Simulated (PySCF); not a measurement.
**Excitation energies in several basis sets**

Species: C₃H₁₀SSi.
InChI=1S/C3H10SSi/c1-4-2-3-5/h2-3H2,1,5H3

TDDFT with PBE0 (PySCF), vertical singlets, core orbitals frozen in the response, spherical d and f functions. One conformer (not necessarily the lowest) at the PBE0-D3(BJ)/def2-SVP geometry, without solvent, vibrations or thermal averaging.

| basis | functions | diffuse | S1 (eV) | S2 (eV) | S3 (eV) | S4 (eV) | S5 (eV) | LUMO (eV) | α (au) |
| --- | --- | --- | --- | --- | --- | --- | --- | --- | --- |
| 6-31G* | 98 | no | 5.76 | 6.48 | 7.04 | 7.50 | 7.96 | 1.12 | 72.0 |
| 6-31+G* | 118 | yes | 5.33 | 5.45 | 6.09 | 6.20 | 6.36 | 0.00 | 81.4 |
| def2-SVP | 128 | no | 5.90 | 6.29 | 6.93 | 7.31 | 7.40 | 1.01 | 75.2 |
| def2-SVPD | 191 | yes | 5.42 | 5.72 | 6.19 | 6.44 | 6.65 | 0.31 | 89.5 |
| aug-cc-pVDZ | 213 | yes | 5.20 | 5.31 | 5.85 | 5.88 | 6.10 | -0.21 | 91.2 |
| def2-TZVP | 227 | no | 5.48 | 5.94 | 6.51 | 6.88 | 7.02 | 0.55 | 85.0 |
| def2-TZVPD | 290 | yes | 5.22 | 5.47 | 5.95 | 6.10 | 6.29 | 0.08 | 91.1 |

Question: How much do these states and the polarisability depend on the basis?

Answer: States are compared by their number. Against the largest diffuse basis here (def2-TZVPD, itself not a converged limit), sets without diffuse functions differ by up to 0.68 eV in S1 and 1.67 eV in S5; the smaller diffuse sets differ by up to 0.19 and 0.36 eV. State by state, the largest deviation of a set without diffuse functions is S1 0.68, S2 1.01, S3 1.08, S4 1.41, S5 1.67 eV. The same number needn't mean the same state in each row. Against def2-TZVPD the polarisability deviates by -21% in 6-31G*, -11% in 6-31+G*, -17% in def2-SVP, -2% in def2-SVPD, 0% in aug-cc-pVDZ, -7% in def2-TZVP. A single + in a Pople set puts diffuse functions on heavy atoms only.

Without π bonds the low states are Rydberg-like; a valence basis with one diffuse set may place them up to an eV too high.

Wall-clock times with 15 atoms in the input: TDDFT PBE0/6-31G*, 8.1 s; TDDFT PBE0/def2-SVP, 10 s; TDDFT PBE0/6-31+G*, 11 s; TDDFT PBE0/aug-cc-pVDZ, 26 s; TDDFT PBE0/def2-TZVP, 29 s; TDDFT PBE0/def2-SVPD, 38 s; TDDFT PBE0/def2-TZVPD, 42 s. They ran on one thread of Arm Neoverse V2. Each time covers all that its run computed. The hosts were shared, so the times are rough.
